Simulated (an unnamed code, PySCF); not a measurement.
C₃H₉FSi₂, SMILES [SiH3]/C(=C/F)C[SiH3]. Atoms are numbered in the order given.

```xyz
15

F     -0.2821     2.3750     0.3888
C      0.6868     1.5056     0.0553
C      0.5631     0.1901     0.2705
Si     1.9780    -0.9341    -0.2294
C     -0.6944    -0.3865     0.8768
Si    -2.0092    -0.7632    -0.4464
H      1.5518     2.0069    -0.3879
H      1.5127    -1.9560    -1.2120
H      3.0693    -0.1197    -0.8365
H      2.4993    -1.6588     0.9672
H     -0.4827    -1.3184     1.4272
H     -1.1419     0.3193     1.5961
H     -1.4648    -1.7280    -1.4452
H     -3.2207    -1.3604     0.1905
H     -2.3889     0.4956    -1.1471
```

Geometry: B3LYP-D3(BJ)/def2-SVP. The structure was generated by enumeration; whether it is a known compound was not checked. One conformer was computed; it need not be the lowest.

Two levels are set side by side: PBE-D3(BJ)/def2-SVP (unnamed code) and B3LYP-D3(BJ)/def2-SVP (unnamed code). Each level has its own optimised geometry; the coordinates shown are those of the second. Frequencies come from the Hessian of PySCF at each geometry. Differences are taken from unrounded values.

```json
[
 {"quantity": "mean bond length (Å)", "B3LYP-D3(BJ)": "1.444"},
 {"quantity": "bond F1–C2 (Å)", "B3LYP-D3(BJ)": "1.344"},
 {"quantity": "bond C2–C3 (Å)", "B3LYP-D3(BJ)": "1.339"},
 {"quantity": "bond C3–Si4 (Å)", "B3LYP-D3(BJ)": "1.875"},
 {"quantity": "bond C3–C5 (Å)", "B3LYP-D3(BJ)": "1.510"},
 {"quantity": "bond C5–Si6 (Å)", "B3LYP-D3(BJ)": "1.903"},
 {"quantity": "bond C2–H7 (Å)", "B3LYP-D3(BJ)": "1.094"},
 {"quantity": "bond Si4–H8 (Å)", "B3LYP-D3(BJ)": "1.492"},
 {"quantity": "bond Si4–H9 (Å)", "B3LYP-D3(BJ)": "1.491"},
 {"quantity": "bond Si4–H10 (Å)", "B3LYP-D3(BJ)": "1.493"},
 {"quantity": "bond C5–H11 (Å)", "B3LYP-D3(BJ)": "1.103"},
 {"quantity": "bond C5–H12 (Å)", "B3LYP-D3(BJ)": "1.103"},
 {"quantity": "bond Si6–H13 (Å)", "B3LYP-D3(BJ)": "1.492"},
 {"quantity": "bond Si6–H14 (Å)", "B3LYP-D3(BJ)": "1.493"},
 {"quantity": "bond Si6–H15 (Å)", "B3LYP-D3(BJ)": "1.490"},
 {"quantity": "highest harmonic wavenumber (cm⁻¹)", "B3LYP-D3(BJ)": "3199"},
 {"quantity": "mean harmonic wavenumber (cm⁻¹)", "B3LYP-D3(BJ)": "1159"},
 {"quantity": "zero-point energy (kcal/mol)", "B3LYP-D3(BJ)": "64.61"}
]
```

**Question.** What does PBE-D3(BJ) give, and how far is it from B3LYP-D3(BJ)? (An estimate is asked for; the answer gives what the named calculation found.)

**Answer.** 
```csv
quantity,PBE-D3(BJ),PBE-D3(BJ) minus B3LYP-D3(BJ)
mean bond length (Å),1.454,0.009
bond F1–C2 (Å),1.349,0.005
bond C2–C3 (Å),1.350,0.011
bond C3–Si4 (Å),1.880,0.005
bond C3–C5 (Å),1.510,-0.001
bond C5–Si6 (Å),1.910,0.007
bond C2–H7 (Å),1.103,0.009
bond Si4–H8 (Å),1.506,0.014
bond Si4–H9 (Å),1.504,0.013
bond Si4–H10 (Å),1.506,0.013
bond C5–H11 (Å),1.110,0.008
bond C5–H12 (Å),1.111,0.008
bond Si6–H13 (Å),1.504,0.013
bond Si6–H14 (Å),1.506,0.013
bond Si6–H15 (Å),1.503,0.013
highest harmonic wavenumber (cm⁻¹),3122,-77
mean harmonic wavenumber (cm⁻¹),1123,-36
zero-point energy (kcal/mol),62.63,-1.99
```

GGA bonds tend to be longer and softer than those of functionals with exact exchange. Differences between two approximate levels are no errors against the true value.
